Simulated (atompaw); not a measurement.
## How hard is this radium (Ra) PAW (atompaw) potential?

| Property | Result |
| --- | --- |
| Element | radium |
| Generator | atompaw 4.2.0.5 |
| Type | PAW |
| Functional | PBE |
| Relativity | scalar-relativistic |
| Frozen core | [Xe] 4f14 5d10 |
| Valence charge | 10 |
| Reference configuration | 6s2 6p6 6d0 7s1 7p1 |
| Partial waves | 6s (bound): rc 2.65 bohr; 7s (bound): rc 3.00 bohr; 6p (bound): rc 3.00 bohr; 7p (bound): rc 3.00 bohr; 6d (bound, empty): rc 3.00 bohr; 6d channel at 3.45 Ry: rc 3.00 bohr; 5f channel at 0.3 Ry: rc 3.00 bohr |
| Local potential | troulliermartins scheme with l = 4 at -0.5 Ry, radius 2.00 bohr |
| Core correction | smooth core density matched at 2.15 bohr |
| Augmentation charge | sinc compensation charge, radius 2.35 bohr; PAW radius 3.00 bohr; waves and projectors: custom polynom2 7 10 vanderbiltortho |

The pseudo-atom Hamiltonian at the reference potential is diagonalised in spherical Bessel functions j_l(qr) that vanish at 20 bohr, with q² up to the cutoff. All-electron valence levels (Ry): 6s -2.6721, 7s -0.2954, 6p -1.3171, 7p -0.1185, 6d -0.1618.

How do the lowest levels (Ry) of each channel move with the cutoff, and are there ghosts?

```json
{"cutoff (Ry)": "8", "s #1": "-2.6634", "s #2": "-0.2950", "s #3": "-0.0273", "p #1": "-1.3048", "p #2": "-0.1171", "p #3": "0.0261", "p #4": "0.1706", "d #1": "-0.1565", "d #2": "0.0197", "f #1": "0.0557", "Σ f·Δε (mRy)": "92.9"}
{"cutoff (Ry)": "10", "s #1": "-2.6688", "s #2": "-0.2953", "s #3": "-0.0273", "p #1": "-1.3131", "p #2": "-0.1180", "p #3": "0.0257", "p #4": "0.1701", "d #1": "-0.1600", "d #2": "0.0189", "f #1": "0.0556", "Σ f·Δε (mRy)": "31.4"}
{"cutoff (Ry)": "12", "s #1": "-2.6694", "s #2": "-0.2954", "s #3": "-0.0276", "p #1": "-1.3144", "p #2": "-0.1182", "p #3": "0.0256", "p #4": "0.1699", "d #1": "-0.1611", "d #2": "0.0186", "f #1": "0.0555", "Σ f·Δε (mRy)": "22.1"}
{"cutoff (Ry)": "18", "s #1": "-2.6709", "s #2": "-1.8081", "s #3": "-0.2953", "p #1": "-1.3161", "p #2": "-0.1184", "p #3": "0.0255", "p #4": "0.1697", "d #1": "-0.1614", "d #2": "0.0186", "f #1": "0.0553", "Σ f·Δε (mRy)": "9.1"}
{"cutoff (Ry)": "21", "s #1": "-2.6726", "s #2": "-2.4155", "s #3": "-0.2953", "p #1": "-1.3165", "p #2": "-0.1184", "p #3": "0.0255", "p #4": "0.1695", "d #1": "-0.1616", "d #2": "0.0186", "f #1": "0.0551", "Σ f·Δε (mRy)": "4.8"}
{"cutoff (Ry)": "25", "s #1": "-2.8503", "s #2": "-2.6696", "s #3": "-0.2954", "p #1": "-1.3166", "p #2": "-0.1184", "p #3": "0.0254", "p #4": "0.1690", "d #1": "-0.1617", "d #2": "0.0186", "f #1": "0.0548", "Σ f·Δε (mRy)": "8.1"}
{"cutoff (Ry)": "30", "s #1": "-3.2422", "s #2": "-2.6716", "s #3": "-0.2954", "p #1": "-1.3169", "p #2": "-0.1185", "p #3": "-0.0082", "p #4": "0.0257", "d #1": "-0.1617", "d #2": "0.0186", "f #1": "0.0545", "Σ f·Δε (mRy)": "2.2"}
{"cutoff (Ry)": "35", "s #1": "-3.4343", "s #2": "-2.6719", "s #3": "-0.2954", "p #1": "-1.3170", "p #2": "-0.2230", "p #3": "-0.1184", "p #4": "0.0255", "d #1": "-0.1618", "d #2": "0.0185", "f #1": "0.0544", "Σ f·Δε (mRy)": "1.5"}
{"cutoff (Ry)": "45", "s #1": "-3.5261", "s #2": "-2.6720", "s #3": "-0.2954", "p #1": "-1.3171", "p #2": "-0.3653", "p #3": "-0.1185", "p #4": "0.0255", "d #1": "-0.1618", "d #2": "0.0185", "f #1": "0.0543", "Σ f·Δε (mRy)": "0.6"}
{"cutoff (Ry)": "50", "s #1": "-3.5315", "s #2": "-2.6720", "s #3": "-0.2954", "p #1": "-1.3171", "p #2": "-0.3759", "p #3": "-0.1185", "p #4": "0.0255", "d #1": "-0.1618", "d #2": "0.0185", "f #1": "0.0543", "Σ f·Δε (mRy)": "0.5"}
{"cutoff (Ry)": "55", "s #1": "-3.5317", "s #2": "-2.6720", "s #3": "-0.2954", "p #1": "-1.3171", "p #2": "-0.3783", "p #3": "-0.1185", "p #4": "0.0255", "d #1": "-0.1618", "d #2": "0.0185", "f #1": "0.0542", "Σ f·Δε (mRy)": "0.4"}
{"cutoff (Ry)": "400", "s #1": "-3.5331", "s #2": "-2.6721", "s #3": "-0.2954", "p #1": "-1.3171", "p #2": "-0.3792", "p #3": "-0.1185", "p #4": "0.0255", "d #1": "-0.1618", "d #2": "0.0185", "f #1": "0.0542", "Σ f·Δε (mRy)": "0.0"}
```

Result: ghost states, extra bound levels that the all-electron valence spectrum of the same l lacks: s at -48.1 eV, p at -5.2 eV (a true bound ghost makes a file unfit for plane-wave use); 10 mRy is reached at 18 Ry and 1 mRy at 45 Ry.

Cost: the atompaw run behind this took 25 s (wall time) on one thread (processor not recorded).
